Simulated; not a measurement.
Program: an electronic-structure code.

Input:

```yaml
crystal:
  periodic: [false, false, false]
  atoms:
    - { symbol: C, position_ang: [-1.642381, 0.792023, 0.788571] }
    - { symbol: C, position_ang: [-0.342049, 0.990244, 0.022772] }
    - { symbol: C, position_ang: [0.176311, -0.30282, -0.565669] }
    - { symbol: "N", position_ang: [0.677396, -1.293898, 0.413797] }
    - { symbol: Si, position_ang: [1.946698, -0.832052, -0.685008] }
    - { symbol: H, position_ang: [-2.442383, 0.414212, 0.13085] }
    - { symbol: H, position_ang: [-1.496336, 0.058438, 1.596787] }
    - { symbol: H, position_ang: [-1.997361, 1.730532, 1.241582] }
    - { symbol: H, position_ang: [0.420711, 1.413514, 0.697443] }
    - { symbol: H, position_ang: [-0.479371, 1.721484, -0.792139] }
    - { symbol: H, position_ang: [-0.479747, -0.707891, -1.356687] }
    - { symbol: H, position_ang: [0.217831, -2.198709, 0.449616] }
    - { symbol: H, position_ang: [3.091222, -0.081432, -0.109091] }
    - { symbol: H, position_ang: [2.336358, -1.732947, -1.804023] }
basis:
  gaussian: { orbitals: def2-SVP }
hamiltonian:
  xc: pbe0
  dispersion: d4
neb:
  order_check: false
  images: 9
  f_tol: 0.05
  max_iterations: 8
  max_displacement: 0.02
  optimiser: fire
  final_atoms:
    - { symbol: C, position: [-1.44396659, 0.66951571, 0.77602548] }
    - { symbol: C, position: [-0.19017208, 0.90227426, -0.05984858] }
    - { symbol: C, position: [0.26241142, -0.2930695, -0.86130203] }
    - { symbol: "N", position: [0.82265831, -1.40872019, -0.05137468] }
    - { symbol: Si, position: [2.04689126, -0.70951237, -1.47070818] }
    - { symbol: H, position: [-2.30325718, 0.40081765, 0.14100219] }
    - { symbol: H, position: [-1.3035553, -0.14962833, 1.50088007] }
    - { symbol: H, position: [-1.72141939, 1.56727579, 1.34977986] }
    - { symbol: H, position: [0.64573772, 1.23489761, 0.58137493] }
    - { symbol: H, position: [-0.36000803, 1.73209548, -0.7657343] }
    - { symbol: H, position: [-0.5372641, -0.6858198, -1.50683562] }
    - { symbol: H, position: [0.36012073, -2.3116576, -0.11782483] }
    - { symbol: H, position: [2.68454543, 0.1993389, -0.40514739] }
    - { symbol: H, position: [1.02417679, -1.17710959, 0.91851408] }
  initial_path: idpp
```

Launched with:

```bash
$ dft run input.yaml --threads 2 --pin off --max-ram 3072MiB --backend cpu --events-out ev --progress --plain --runs-dir out
```

Q: What happens when this is run?

A: The program refused the input.

```
Error: 14 input errors — fix all and re-run
  1. invalid value for `neb.final_atoms`: atom 0 takes position alone, and under basis.gaussian position_ang alone
  2. invalid value for `neb.final_atoms`: atom 1 takes position alone, and under basis.gaussian position_ang alone
  3. invalid value for `neb.final_atoms`: atom 2 takes position alone, and under basis.gaussian position_ang alone
  4. invalid value for `neb.final_atoms`: atom 3 takes position alone, and under basis.gaussian position_ang alone
  5. invalid value for `neb.final_atoms`: atom 4 takes position alone, and under basis.gaussian position_ang alone
  6. invalid value for `neb.final_atoms`: atom 5 takes position alone, and under basis.gaussian position_ang alone
  7. invalid value for `neb.final_atoms`: atom 6 takes position alone, and under basis.gaussian position_ang alone
[...]
 12. invalid value for `neb.final_atoms`: atom 11 takes position alone, and under basis.gaussian position_ang alone
 13. invalid value for `neb.final_atoms`: atom 12 takes position alone, and under basis.gaussian position_ang alone
 14. invalid value for `neb.final_atoms`: atom 13 takes position alone, and under basis.gaussian position_ang alone
```

Run time: the PBE0-D4/def2-SVP path search behind this (14 atoms in its input) lasted 0.02 s of wall time on 2 threads of Intel Xeon 6975P-C (Granite Rapids). The host was shared, and the program was a development build.
